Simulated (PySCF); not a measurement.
## C2H9AlO3Si: core ionisation energies

(OMe)2Al-O-SiH3, C₂H₉AlO₃Si.
Z-matrix (Å and degrees, PBE0-D3(BJ)/def2-SVP geometry), rows numbered from 1:
```
Al
O   1  1.6860
C   2  1.3883  1  137.60
O   1  1.6816  2  119.56  3   179.51
C   4  1.3888  1  138.05  2    -2.97
O   1  1.6875  2  120.80  3    -0.69
Si  6  1.6443  1  165.41  2   179.86
H   3  1.1049  2  110.73  1  -118.68
H   3  1.1061  2  113.00  1     1.96
H   3  1.1047  2  110.65  1   122.59
H   5  1.1055  4  112.95  1     3.33
H   5  1.1047  4  110.63  1  -117.41
H   5  1.1044  4  110.52  1   124.00
H   7  1.4950  6  110.09  1  -111.74
H   7  1.4951  6  111.10  1     8.58
H   7  1.4948  6  109.92  1   128.74
```

Method: PySCF 2.14.0, delta-SCF UKS SCAN, pcX-2 on the ionised atom, pcseg-1 elsewhere, spin-free X2C. These are vertical core ionisation energies against the vacuum level, from separate self-consistent calculations with and without the core hole.

Task: List the computed XPS lines with their assignment.

Result: 
```json
{"atom(s)": "Si7", "environment": "silicon bonded to O and 3 H", "level": "Si 1s", "binding energy (eV)": "1847.26", "2p1/2 (eV)": "–", "above the level's lowest (eV)": "0.00", "count": "1"}
{"atom(s)": "Al1", "environment": "aluminium bonded to 3 O", "level": "Al 1s", "binding energy (eV)": "1567.51", "2p1/2 (eV)": "–", "above the level's lowest (eV)": "0.00", "count": "1"}
{"atom(s)": "O2/O4", "environment": "oxygen bonded to Al and C", "level": "O 1s", "binding energy (eV)": "537.64", "2p1/2 (eV)": "–", "above the level's lowest (eV)": "+0.13", "count": "2"}
{"atom(s)": "O6", "environment": "oxygen bonded to Al and Si", "level": "O 1s", "binding energy (eV)": "537.51", "2p1/2 (eV)": "–", "above the level's lowest (eV)": "0.00", "count": "1"}
{"atom(s)": "C3/C5", "environment": "carbon bonded to O and 3 H", "level": "C 1s", "binding energy (eV)": "292.32", "2p1/2 (eV)": "–", "above the level's lowest (eV)": "0.00", "count": "2"}
{"atom(s)": "Si7", "environment": "silicon bonded to O and 3 H", "level": "Si 2p3/2", "binding energy (eV)": "107.33", "2p1/2 (eV)": "107.95", "above the level's lowest (eV)": "0.00", "count": "1"}
```

The 2 O 1s values lie within 0.13 eV of each other; Gaussian lines of 0.5 eV full width would blend them into one maximum.

Task: What is the longest wavelength that can ionise Al 1s of Al1 vertically?

Result: λ = hc/E = 12398.42 eV Å / 1567.51 eV = 7.910 Å.

One atom of each set of topologically equivalent atoms was ionised and stands for the set; in this conformer not all members are related by symmetry, and their own values weren't computed. For 2p shells one spin-free hole was relaxed; a mean-field spin–orbit operator and the ground-state splitting of the three 2p orbitals were then diagonalised within the shell. The shell's mean is (2 × 2p3/2 + 2p1/2)/3, and the degeneracies 2j + 1 give areas of 2:1. 2p1/2 minus 2p3/2 (ligand field included): Si 0.62 eV. The structure is a single PBE0-D3(BJ)/def2-SVP conformer in the gas phase; no vibrational or solvent corrections.

On AMD EPYC 7R43, one thread, on a shared host, this took 49 s and 0.73 GiB of memory at its peak.
